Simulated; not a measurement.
Results of a calculation; reference values are marked as such.
All-electron atom: Bi6+ in [Xe] 4f14 5d(3/2: 4, 5/2: 4) 6s1 (not the ground configuration).

Code: a radial shooting solver on a logarithmic mesh with Libxc functionals. Model: Dirac Kohn-Sham, BLYP, spin-unpolarised, spherical densities, finite nucleus; Fermi nuclear charge, rms radius 5.5211 fm.

Energy parts (eV):
| part | energy |
|---|---|
| total | -586854.06 |
| kinetic | 685525.69 |
| electron-nucleus | -1481021.57 |
| Hartree | 219441.76 |
| exchange-correlation | -10799.94 |

Orbitals (lengths in bohr, moments of r in powers of bohr; <r^-3> diverges for s and p1/2; r(90%) holds 90 % of the orbital's charge):
\begin{tabular}{lrrrrrr}
orbital & occ. & eigenvalue (eV) & <r^2> & r(90%) & <1/r> & <r^-3> \\ \hline
1s1/2 & 2 & -90540.93 & 0.0003464 & 0.0290 & 103.2 & - \\
2s1/2 & 2 & -16321.35 & 0.005189 & 0.103 & 25.57 & - \\
2p1/2 & 2 & -15692.89 & 0.003643 & 0.0902 & 25.54 & - \\
2p3/2 & 4 & -13372.82 & 0.004822 & 0.102 & 20.24 & 24420 \\
3s1/2 & 2 & -4000.274 & 0.03361 & 0.252 & 9.375 & - \\
3p1/2 & 2 & -3714.433 & 0.03049 & 0.244 & 9.290 & - \\
3p3/2 & 4 & -3194.960 & 0.03680 & 0.266 & 7.903 & 5796 \\
3d3/2 & 4 & -2723.516 & 0.02801 & 0.240 & 7.804 & 1019 \\
3d5/2 & 6 & -2613.352 & 0.02972 & 0.247 & 7.498 & 827.2 \\
4s1/2 & 2 & -979.5779 & 0.1605 & 0.541 & 3.988 & - \\
4p1/2 & 2 & -854.9422 & 0.1624 & 0.548 & 3.880 & - \\
4p3/2 & 4 & -726.8281 & 0.1932 & 0.597 & 3.400 & 1436 \\
4d3/2 & 4 & -523.3519 & 0.1998 & 0.619 & 3.205 & 230.1 \\
4d5/2 & 6 & -499.4271 & 0.2103 & 0.635 & 3.098 & 182.4 \\
5s1/2 & 2 & -235.7040 & 0.7628 & 1.17 & 1.682 & - \\
4f5/2 & 6 & -235.2772 & 0.2279 & 0.692 & 2.770 & 40.76 \\
4f7/2 & 8 & -229.7686 & 0.2342 & 0.701 & 2.729 & 38.58 \\
5p1/2 & 2 & -191.9739 & 0.8607 & 1.25 & 1.567 & - \\
5p3/2 & 4 & -166.4780 & 1.031 & 1.37 & 1.396 & 283.9 \\
5d3/2 & 4 & -103.7073 & 1.462 & 1.67 & 1.155 & 33.81 \\
5d5/2 & 4 & -100.2523 & 1.543 & 1.71 & 1.120 & 26.50 \\
6s1/2 & 1 & -78.1014 & 3.633 & 2.54 & 0.7252 & - \\
\end{tabular}

The highest occupied level is 6s1/2 at -78.101 eV. The electron density at the nucleus is 2.97e+06 e/bohr^3. Summed over all electrons, <r^2> = 30.35 bohr^2, which gives a Langevin (diamagnetic) susceptibility term of -24 x 10^-6 cm^3/mol. The density falls to 0.001 e/bohr^3 at r = 2.99 bohr.

The run behind this took 0.22 s on one thread (processor not recorded).
